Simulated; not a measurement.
Question: Name a neutral molecule of C, Ge, N, O and H with HOMO–LUMO gap (PBE/def2-TZVPP) between 4.75 and 5.05 eV and HOMO energy (PBE0/def2-TZVPP) between -7.75 and -7.45 eV (PBE0-D4/def2-TZVP geometry).

Answer: `N=C1[CH2][GeH2][O]1` (4.87 eV, -7.65 eV). Other molecules can fit too; these were computed, each in one conformer that needn't be the lowest.

Wall-clock time of a run on this molecule: PBE0-D4/def2-TZVP relaxation, 31 s. It ran on 4 threads of Arm Neoverse V1. Shared host; development build.
